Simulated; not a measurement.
Results of a calculation; reference values are marked as such.
At, 85 electrons, occupied as [Hg] 6p5.

Code: a radial shooting solver on a logarithmic mesh with Libxc functionals. Model: scalar-relativistic Kohn-Sham, PBE, spin-unpolarised, spherical densities, finite nucleus; Fermi nuclear charge, rms radius 5.5391 fm; hard spherical wall at 4 bohr.

Energy parts (hartree):
total: -22859.3316
kinetic: 26100.4265
electron-nucleus: -57289.9136
Hartree: 8741.6127
exchange-correlation: -411.4571

Orbitals (lengths in bohr, moments of r in powers of bohr; <r^-3> diverges for s and p1/2):
| orbital | occ. | eigenvalue (hartree) | <r^-3> | <r^4> | <r> | <1/r> |
|---|---|---|---|---|---|---|
| 1s | 2 | -3522.383 | - | 2.954e-07 | 0.01529 | 107.2 |
| 2s | 2 | -638.3983 | - | 0.00004198 | 0.06431 | 25.21 |
| 2p | 6 | -543.1523 | 34170 | 0.00003569 | 0.05883 | 21.86 |
| 3s | 2 | -155.5486 | - | 0.001496 | 0.1659 | 9.337 |
| 3p | 6 | -128.5111 | 8037 | 0.001698 | 0.1685 | 8.373 |
| 3d | 10 | -102.1326 | 952.5 | 0.001304 | 0.1528 | 7.833 |
| 4s | 2 | -36.41411 | - | 0.03185 | 0.3633 | 4.039 |
| 4p | 6 | -27.55547 | 2018 | 0.04309 | 0.3884 | 3.612 |
| 4d | 10 | -17.67262 | 213.6 | 0.05657 | 0.4064 | 3.255 |
| 4f | 14 | -6.86123 | 44.98 | 0.08102 | 0.4178 | 2.882 |
| 5s | 2 | -6.56898 | - | 0.6918 | 0.7892 | 1.740 |
| 5p | 6 | -4.01774 | 407.9 | 1.198 | 0.8962 | 1.497 |
| 5d | 10 | -1.19110 | 30.44 | 3.527 | 1.131 | 1.162 |
| 6s | 2 | -0.48853 | - | 21.69 | 1.903 | 0.6678 |
| 6p | 5 | 0.02404 | 54.57 | 34.83 | 2.193 | 0.5627 |
| 6d | 0 | 0.67216 | 6.482 | 52.70 | 2.463 | 0.5131 |
| 5f | 0 | 0.80442 | 1.124 | 35.92 | 2.167 | 0.5477 |
| 7s | 0 | 1.00132 | - | 62.76 | 2.478 | 0.5635 |

The highest occupied level is 6p at 0.654 eV. The density falls to 0.001 e/bohr^3 at r = 3.70 bohr. The electron density at the nucleus is 3.807e+06 e/bohr^3 (large components only). The pressure on the wall is 135 GPa. Summed over all electrons, <r^2> = 62.37 bohr^2, which gives a Langevin (diamagnetic) susceptibility term of -49.4 x 10^-6 cm^3/mol.

Run time: the run behind this took 0.16 s of wall time on one thread (processor not recorded).
